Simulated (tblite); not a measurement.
C₆H₁₁NSi.
Structure used (GFN2-xTB), in Å, numbered top down from 1:
```xyz
19
C6H11NSi angstrom
C     -1.5652    2.9734    1.1282
C     -1.2791    1.8862    0.7011
Si    -0.8449    0.2026    0.0512
C     -2.4268   -0.7495   -0.3802
C      0.5577   -0.6469    1.0353
C      1.5845   -0.2229   -0.0354
N      2.4298   -1.3280   -0.4435
C      0.6315    0.2246   -1.1631
H     -1.8147    3.9252    1.5019
H     -2.2069   -1.7376   -0.7709
H     -3.0022   -0.2131   -1.1272
H     -3.0535   -0.8652    0.4980
H      0.7946   -0.2992    2.0374
H      0.4777   -1.7316    1.0630
H      2.1579    0.6474    0.3278
H      3.0478   -1.0393   -1.1953
H      3.0073   -1.6351    0.3329
H      0.5789   -0.5425   -1.9326
H      0.9160    1.1608   -1.6360
```

Calculated harmonic vibrations of the isolated species, GFN2-xTB (tblite), most abundant isotopes, no scaling. Against measured fundamentals such values can be off by several per cent, at times by over 20. One conformer, not necessarily the lowest.

Problem. How many normal modes are there?

Solution. 19 atoms, non-linear: 3N − 6 = 51.

Problem. What is the point group of the computed structure, and how do the modes divide by symmetry?

Solution. Cs. The vibrations span 30 a′ + 21 a″.

Problem. How many distinct wavenumbers does the calculation give?

Solution. 51: Cs has no degenerate species.

Problem. How many fundamentals are allowed in the infrared by symmetry?

Solution. 51 of 51: in Cs every mode is allowed. All fundamentals are allowed in the Raman spectrum.

Problem. What zero-point energy do the modes add up to?

Solution. ½Σν̃ = 33784 cm⁻¹ = 404.1 kJ/mol (51 modes); those above 1550 cm⁻¹ give 226.6 kJ/mol of it.

Problem. How far is the lowest real mode excited at 298.15 K, as a harmonic oscillator?

Solution. 45.6 cm⁻¹ is a vibrational temperature θ of 66 K. The population of v = 1 over v = 0 is exp(−θ/T) = 0.8, and the mean quantum number is 4.1.

The GFN2-xTB harmonic vibrations run behind this (19 atoms in its input) needed 2.9 s of wall time on one thread of Intel Xeon at 2.5 GHz, with a peak memory of 0.18 GiB. The host was shared with other jobs.
